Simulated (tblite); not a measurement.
Species: C3H8Cl2Si.
SMILES with atom numbers: `[CH3:1][CH2:2][SiH2:3][CH:4]([Cl:5])[Cl:6]` (hydrogens: H7, H8, H9 on C1; H10, H11 on C2; H12, H13 on Si3; H14 on C4)

Cartesian coordinates in Å at the GFN2-xTB level; atoms count from 1:
```xyz
14
C3H8Cl2Si angstrom
C     -2.1785    0.1630   -0.2000
C     -0.7029    0.3211   -0.5554
Si     0.4538   -0.4232    0.7486
C      2.2697   -0.1452    0.1599
Cl     2.5913    1.5931   -0.0011
Cl     2.5275   -0.9477   -1.4022
H     -2.4025    0.6546    0.7431
H     -2.4406   -0.8873   -0.1013
H     -2.8087    0.6010   -0.9715
H     -0.4799    1.3830   -0.6813
H     -0.5181   -0.1513   -1.5227
H      0.3043   -1.8747    0.8790
H      0.3583    0.2507    2.0458
H      3.0256   -0.5375    0.8369
```

All values are computed: GFN2-xTB (tblite) harmonic vibrations without scaling, gas phase. This tight-binding method is rough: wavenumbers can miss measured ones by several per cent, in bad cases by 10 to 20. Modes of hydrogen on silicon can be 10 to 20 % off. One conformer, not necessarily the lowest.

Harmonic wavenumbers (cm⁻¹): 46.7, 52.3, 90.0, 140.1, 195.8, 219.6, 268.1, 338.4, 458.9, 559.1, 560.6, 687.8, 700.3, 734.2, 739.7, 754.8, 795.1, 980.5, 1022.5, 1076.0, 1124.7, 1174.8, 1229.5, 1284.5, 1419.4, 1457.8, 1509.1, 1510.3, 2256.4, 2264.5, 2964.5, 2964.9, 2974.8, 3025.6, 3038.7, 3045.8.

A = 2359, B = 1093, C = 911.1 MHz; mass 141.977 u (most abundant isotopes); point group Cs, symmetry number 1.

**Question.** Zero-point energy?

**Answer.** ½Σν̃ = 21833 cm⁻¹ = 62.42 kcal/mol.

**Question.** Give the ideal-gas entropy at 298.15 K and 1 bar in the rigid-rotor, harmonic-oscillator model (classical rotation).

**Answer.** Translation 40.79, rotation 29.30, vibration 27.02: S = 97.1 cal/(mol K).

**Question.** And Cp and H(298.15 K) − H(0)?

**Answer.** Cp = 33.15 cal/(mol K), of which vibrations give 25.20 (their classical limit is 36 R = 71.5); H(298.15 K) − H(0) = 6.41 kcal/mol without the zero-point energy, 4.04 from vibrations.

**Question.** Which modes carry the vibrational entropy at 298.15 K?

**Answer.** 46.7 cm⁻¹: 4.95; 52.3 cm⁻¹: 4.73; 90.0 cm⁻¹: 3.66; 140.1 cm⁻¹: 2.80; 195.8 cm⁻¹: 2.17; 219.6 cm⁻¹: 1.96 cal/(mol K); the other 30 give 6.74 together.

**Question.** Blend soft modes into free rotors: weight 1/[1 + (100 cm⁻¹/ν̃)⁴] for the oscillator and the rest for a rotor with moment μB/(μ + B), μ = h/(8π²ν), B = 10⁻⁴⁴ kg m². What vibrational entropy results?

**Answer.** 24.13 cal/(mol K) in place of 27.02, which changes −T·S at 298.15 K by +0.86 kcal/mol.

**Question.** How do the functions run with temperature in this model?

**Answer.** 
| T (K) | S (cal/(mol K)) | Cp (cal/(mol K)) | H − H(0) (kcal/mol) | G − H(0) (kcal/mol) | ln q(vib) |
| --- | --- | --- | --- | --- | --- |
| 100 | 70.5 | 18.2 | 1.32 | -5.73 | 1.95 |
| 200 | 85.4 | 25.8 | 3.51 | -13.57 | 4.48 |
| 300 | 97.3 | 33.3 | 6.47 | -22.73 | 6.82 |
| 500 | 117.4 | 45.4 | 14.42 | -44.26 | 11.20 |
| 800 | 141.4 | 56.8 | 29.91 | -83.22 | 17.13 |
| 1000 | 154.7 | 61.8 | 41.80 | -112.86 | 20.68 |

q(vib) and H(0) count from the zero-point level.

**Question.** What must be added to the electronic energy to get the Gibbs energy at 298.15 K and 1 bar?

**Answer.** ZPE + [H(298.15 K) − H(0)] − T·S = 62.42 + 6.41 − 28.95 = 39.88 kcal/mol.

Hindered rotation and anharmonicity are outside this model. Other conformers, if any are populated, would add a mixing term that is left out.

Time: 0.82 s of wall time. Hardware: Arm Neoverse N1, one thread, no GPU, shared host. This covers the Hessian and the dipole derivatives.
